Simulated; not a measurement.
Total energies of Ag(CO)Me (C₂H₃AgO) from the program at PBE-D4/def2-TZVP, gas phase (1 Eh = 27.2114 eV = 2625.5 kJ/mol). The reference geometry is relaxed at PBE-D4/def2-SVP.

| state | geometry | energy (Eh) |
| --- | --- | --- |
| charge 0 singlet | reference | -300.12230 |
| charge 1 doublet | reference | -299.80647 |
| charge 1 doublet | relaxed at PBE-D4/def2-SVP | -299.81726 |
| free Ag atom (doublet) | – | -146.98341 |
| free C atom (triplet) | – | -37.79597 |
| free O atom (triplet) | – | -75.00967 |
| free H atom (doublet) | – | -0.49962 |

In the def2 sets Ag takes a core potential; there is no spin–orbit coupling.

Question: Work out the vertical ionisation energy to the doublet.

Answer: E(charge 1 doublet) − E(charge 0 singlet) = -299.80647 − (-300.12230) = 0.31583 Eh = 8.59 eV. For comparison, −ε of the highest occupied level is 5.48 eV at this level, 3.11 eV less.

Question: How much does the charge 1 doublet relax, and what is the adiabatic ionisation energy?

Answer: Relaxation: -299.80647 − (-299.81726) = 0.01079 Eh = 0.29 eV. Adiabatic ionisation energy: 0.30504 Eh = 8.30 eV, without zero-point energy. 

Question: What is the binding energy per atom against free atoms?

Answer: Atoms: 1 × (-146.98341) + 2 × (-37.79597) + 1 × (-75.00967) + 3 × (-0.49962) = -299.08388 Eh. Binding: -299.08388 − (-300.12230) = 1.03842 Eh = 28.26 eV, or 4.04 eV for each of 7 atoms (no zero-point energy, no counterpoise term).

Time and hardware: 3 timed runs behind this (PBE-D4/def2-TZVP single point; inputs of 7 atoms) took 2.5 to 4 s of wall time each, on 4 threads of Intel Xeon at 2.5 GHz. Launch command: `dft run in.yaml --threads 4 --pin off --events-out ev --progress --plain --max-ram 3916MiB`. The hosts were shared, so the times are rough. The program was a development build.
